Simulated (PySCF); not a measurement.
**Question.** What does the GFN2-xTB structure of `o1c(ccc1)C(=O)O` look like in three dimensions?

**Answer.** 
```xyz
12
C5H4O3 angstrom
O      2.3000    1.2293   -0.4260
C      1.7416    0.2136   -0.0907
O      2.4013   -0.8980    0.2623
C      0.2916    0.0590   -0.0247
C     -0.6944    0.9757   -0.3096
C     -1.9152    0.3145   -0.0823
C     -1.5845   -0.9486    0.3217
O     -0.2636   -1.1107    0.3594
H      3.3570   -0.7461    0.2021
H     -0.5394    1.9826   -0.6371
H     -2.9004    0.7157   -0.2003
H     -2.1927   -1.7875    0.5990
```

Any rigid rotation of these coordinates is as good. Atoms count from 1 in this order. The 4 C–C bonds span 1.367 Å (C6–C7, aromatic) to 1.460 Å (C2–C4, drawn single), a spread of 0.093 Å. The 8 heavy atoms lie in one plane (0.000 Å rms). The 5-membered ring C4–C5–C6–C7–O8 has internal angles of 105.8° to 111.2° (sum 540°, against 540° for a flat polygon); it is planar, 0.00 Å rms from its mean plane, widest ring torsion 0°. O8 (furan-type oxygen) is bent (angle 107.1°).

Bonds between heavy atoms (Å): O1=C2 1.207, C2–O3 1.340, C2–C4 1.460, C4–C5 1.376, C5–C6 1.407, C6–C7 1.367, C7–O8 1.331, C4–O8 1.350.

Computed geometry: GFN2-xTB, gas phase.

Point group: Cs (tolerance 0.08 Å). Whether it is a minimum is left open (no frequencies). One conformer, not necessarily the lowest (O1–C2–O3–H 0°, O1–C2–C4–C5 0°).

Timing: the B3LYP/pcJ-1 indirect spin-spin coupling run behind this (12 atoms in its input) took 30 s (wall time) on one thread (processor not recorded).
